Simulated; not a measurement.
A set of 12 reactions (ligand exchange), with CCSD(T)/CBS values in kJ/mol:

```tsv
reaction	ΔE
`C[O][Al]([F])[F]` + `O[SiH3]` → `[F][Al]([F])[O][SiH3]` + CH₃OH	-27.5
`CB[SiH](N)N` + `NC=[Se]` → `CBNC=[Se]` + `N[SiH2]N`	-154.9
`C[Se]B(O)O` + `FC(F)(F)[SeH]` → `OB(O)[Se]C(F)(F)F` + `C[SeH]`	-1.5
`C[SiH](O)O[SiH2]O` + `O[SiH](Cl)Cl` → `O[SiH2]O[SiH](Cl)Cl` + `C[SiH](O)O`	1.3
`F[CH](F)[AlH][SiH3]` + `O[SiH2][AlH2]` → `[AlH2][SiH2][O][AlH][SiH3]` + `FCF`	-248.5
`N[SiH2][SiH2][SiH3]` + `NCF` → `FCN[SiH2][SiH3]` + `N[SiH3]`	-32.1
`F/C=C/[S][AlH2]` + `N[SiH2]O[SiH3]` → `[AlH2][NH][SiH2]O[SiH3]` + `F/C=C\S`	-2.5
`B[SiH2]B[SiH2]C` + `[AsH3]` → `C[SiH2][AsH2]` + `B[SiH2]B`	-39.7
`B[S][AlH][NH2]` + `O[SiH2][SiH3]` → `[NH2][AlH][O][SiH2][SiH3]` + `BS`	-62.8
`NB[SiH2]Cl` + `NC[SiH3]` → `[SiH3]CN[SiH2]Cl` + `BN`	-83.1
`C=NCS[SiH3]` + `OCS` → `OCS[SiH3]` + `C=NCS`	-2.6
`BrB1C[SiH2]1` + HI → `IB1C[SiH2]1` + HBr	5.9
```

Isolated molecules relaxed with PBE0-D4/def2-TZVP; ΔE leaves out vibrations. CCSD(T)/CBS adds triple-zeta CCSD(T) − MP2 to the extrapolated MP2 energy (def2 sets, frozen cores). This one scheme is used for every species. Double bonds are as drawn, so ΔE can hold a change between cis and trans. DFT in def2-TZVPP. B3LYP here is the variant with VWN-RPA as its local correlation; programs differ in this. Elements past krypton have def2 core potentials. For As, Br, I, Se outer-core shells are correlated without core-valence functions, which leaves a few kJ/mol of doubt a bond. Scalar relativity is left out up to krypton. Each species was taken in one conformer, which may not be the lowest. Close contacts that the SMILES don't draw, and that count in the energies: Al···F 1.99 Å in `F[CH](F)[AlH][SiH3]`; H···Al 1.82 Å in `[AlH2][SiH2][O][AlH][SiH3]`.

(1) Give the mean, mean absolute and largest difference (level minus CCSD(T)/CBS, kJ/mol) for: PBE-D4, r2SCAN-D4, B3LYP-D4, ωB97X-V, B2PLYP, r2SCAN, PBE0, HF/def2-TZVPP, SCS-MP2/def2-TZVPP, CCSD/def2-TZVPP, HF/def2-QZVPP, MP2/def2-QZVPP, SCS-MP2/def2-QZVPP, MP2/CBS(def2). (An estimate is asked.)

The largest T1 diagnostic in the set is 0.017, for `CBNC=[Se]` (customary mark 0.02).

CCSD(T)/CBS is a level of theory with its own doubt, and the functionals carry their triple-zeta basis error, so these figures describe this set and don't rank the functionals.

Answers

(1) The calculation gave: 
```tsv
level	mean	mean absolute	largest
PBE-D4	6.2	7.6	18.2
r2SCAN-D4	1.7	4.3	-10.2
B3LYP-D4	0.3	3.8	10.9
ωB97X-V	2.2	2.9	7.9
B2PLYP	-0.2	3.7	14.7
r2SCAN	2.0	4.1	-7.7
PBE0	4.8	6.0	14.4
HF/def2-TZVPP	-2.0	9.0	32.6
SCS-MP2/def2-TZVPP	-2.9	3.6	-10.1
CCSD/def2-TZVPP	-0.6	2.2	-5.8
HF/def2-QZVPP	-2.7	9.6	33.2
MP2/def2-QZVPP	-2.9	4.2	-8.9
SCS-MP2/def2-QZVPP	-2.7	3.6	-10.0
MP2/CBS(def2)	-2.5	4.6	-8.7
```

Wall-clock times of runs on species here (2 to 15 atoms): PBE-D4/def2-TZVPP single point (48 runs), 0.35 to 10 s each on 2 to 4 threads, plus one NVIDIA H100 GPU for 3 of the runs; B3LYP-D4/def2-TZVPP single point (48 runs), 0.4 to 11 s each on 2 to 4 threads, plus one NVIDIA H100 GPU for 3 of the runs; wB97X-V/def2-TZVPP single point (48 runs), 0.8 to 15 s each on 2 to 4 threads, plus one NVIDIA H100 GPU for 3 of the runs; MP2/def2-QZVPP single point (38 runs), 4.3 to 50 s each on 2 to 4 threads, plus one NVIDIA H100 GPU for 4 of the runs; PBE0-D4/def2-TZVP relaxation (48 runs), 1.4 s to 2.1 min each on 2 to 4 threads, plus one NVIDIA H100 GPU for 4 of the runs; PBE0-D4/def2-TZVP vibrational analysis (36 runs), 3.5 s to 9.6 min each on 2 to 4 threads. They ran on various AMD EPYC, Arm Neoverse and Intel Xeon processors (where recorded). Some hosts and some GPUs were shared, and the program was a development build.
